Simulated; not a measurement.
Program: an electronic-structure code.

Input file:

```yaml
crystal:
  periodic: [false, false, false]
  atoms:
    - { symbol: Si, position_ang: [-0.3444, 0.1428, 0.6419] }
    - { symbol: H, position_ang: [0.8399, -0.9983, -0.2548] }
    - { symbol: O, position_ang: [-0.6674, 0.961, -0.7393] }
    - { symbol: Si, position_ang: [-0.8214, 1.6806, -2.1751] }
    - { symbol: H, position_ang: [0.4637, 1.1515, 1.316] }
    - { symbol: H, position_ang: [-1.6449, -0.4603, 0.8494] }
    - { symbol: H, position_ang: [0.9745, -1.9904, 1.7625] }
    - { symbol: O, position_ang: [0.1591, -1.1213, 2.2016] }
    - { symbol: H, position_ang: [1.3448, -1.752, 0.115] }
    - { symbol: F, position_ang: [1.7188, -2.5149, 0.9752] }
    - { symbol: H, position_ang: [0.5125, 2.0817, -2.6225] }
    - { symbol: H, position_ang: [-1.6878, 2.8352, -1.9448] }
    - { symbol: H, position_ang: [-1.4218, 0.7109, -3.0912] }
    - { symbol: H, position_ang: [0.5744, -0.7265, 2.9662] }
magnetization:
  spin_polarized: true
basis:
  gaussian: { orbitals: STO-3G }
hamiltonian:
  xc: pbe0
md:
  timestep: 0.5
  n_steps: 25
  ensemble: nve
  temperature: 30000.0
  initial_velocities: maxwell_boltzmann
  seed: 550969
```

Launched with:

```bash
$ dft run input.yaml --threads 1 --pin off --max-ram 2048MiB --backend cpu --events-out ev --progress --plain --runs-dir out
```

Question: What happens when this is run, and what is wrong with the input?

Answer: The starting temperature is far beyond what bonds survive. The program accepted the input, but its numbers aren't properties of this system. The run was cut off at its time limit.

```
md step     0: t =     0.00 fs  T = 30000.0 K  F+E_penalty+E_count = -22417.59636043 eV  E_kin = 46.533600 eV  conserved = -22371.06276082 eV  (24 SCF iters)
md step     1: t =     0.50 fs  T = 29451.3 K  F+E_penalty+E_count = -22416.71167345 eV  E_kin = 45.682491 eV  conserved = -22371.02918219 eV  (28 SCF iters)
md step     2: t =     1.00 fs  T = 28446.7 K  F+E_penalty+E_count = -22415.09929919 eV  E_kin = 44.124239 eV  conserved = -22370.97505988 eV  (27 SCF iters)
md step     3: t =     1.50 fs  T = 27396.2 K  F+E_penalty+E_count = -22413.47485911 eV  E_kin = 42.494812 eV  conserved = -22370.98004691 eV  (27 SCF iters)
md step     4: t =     2.00 fs  T = 26307.5 K  F+E_penalty+E_count = -22411.81845549 eV  E_kin = 40.806034 eV  conserved = -22371.01242148 eV  (30 SCF iters)
md step     5: t =     2.50 fs  T = 24955.8 K  F+E_penalty+E_count = -22409.70968949 eV  E_kin = 38.709367 eV  conserved = -22371.00032204 eV  (31 SCF iters)
md step     6: t =     3.00 fs  T = 23386.4 K  F+E_penalty+E_count = -22407.22571796 eV  E_kin = 36.275084 eV  conserved = -22370.95063385 eV  (38 SCF iters)
md step     7: t =     3.50 fs  T = 21938.5 K  F+E_penalty+E_count = -22404.92835406 eV  E_kin = 34.029199 eV  conserved = -22370.89915539 eV  (45 SCF iters)
md step     8: t =     4.00 fs  T = 21008.0 K  F+E_penalty+E_count = -22403.48481227 eV  E_kin = 32.585955 eV  conserved = -22370.89885707 eV  (138 SCF iters)
md step     9: t =     4.50 fs  T = 20591.4 K  F+E_penalty+E_count = -22402.88076043 eV  E_kin = 31.939702 eV  conserved = -22370.94105890 eV  (57 SCF iters)
md step    10: t =     5.00 fs  T = 20378.7 K  F+E_penalty+E_count = -22402.57976156 eV  E_kin = 31.609854 eV  conserved = -22370.96990781 eV  (49 SCF iters)
md step    11: t =     5.50 fs  T = 20141.5 K  F+E_penalty+E_count = -22402.22984622 eV  E_kin = 31.241945 eV  conserved = -22370.98790181 eV  (260 SCF iters)
md step    12: t =     6.00 fs  T = 19772.8 K  F+E_penalty+E_count = -22401.64966841 eV  E_kin = 30.670036 eV  conserved = -22370.97963259 eV  (47 SCF iters)
md step    13: t =     6.50 fs  T = 19366.9 K  F+E_penalty+E_count = -22400.99496841 eV  E_kin = 30.040311 eV  conserved = -22370.95465779 eV  (49 SCF iters)
md step    14: t =     7.00 fs  T = 19119.3 K  F+E_penalty+E_count = -22400.60426619 eV  E_kin = 29.656366 eV  conserved = -22370.94790015 eV  (50 SCF iters)
md step    15: t =     7.50 fs  T = 19075.7 K  F+E_penalty+E_count = -22400.55278797 eV  E_kin = 29.588705 eV  conserved = -22370.96408282 eV  (45 SCF iters)
md step    16: t =     8.00 fs  T = 19099.5 K  F+E_penalty+E_count = -22400.60086320 eV  E_kin = 29.625645 eV  conserved = -22370.97521815 eV  (47 SCF iters)
md step    17: t =     8.50 fs  T = 19076.7 K  F+E_penalty+E_count = -22400.56231059 eV  E_kin = 29.590303 eV  conserved = -22370.97200783 eV  (51 SCF iters)
md step    18: t =     9.00 fs  T = 19032.5 K  F+E_penalty+E_count = -22400.47245565 eV  E_kin = 29.521626 eV  conserved = -22370.95082981 eV  (89 SCF iters)
md step    19: t =     9.50 fs  T = 19052.6 K  F+E_penalty+E_count = -22400.50842741 eV  E_kin = 29.552813 eV  conserved = -22370.95561417 eV  (68 SCF iters)
Error: SIGTERM received: run cancelled behind 330 evaluations of the mean field
```

Timing: the PBE0/STO-3G dynamics run behind this (14 atoms in its input) was stopped at its time limit after 90 s of wall time on one thread of Intel Xeon 6975P-C (Granite Rapids), with a peak memory of 0.2 GiB. The host was shared, and the program was a development build.
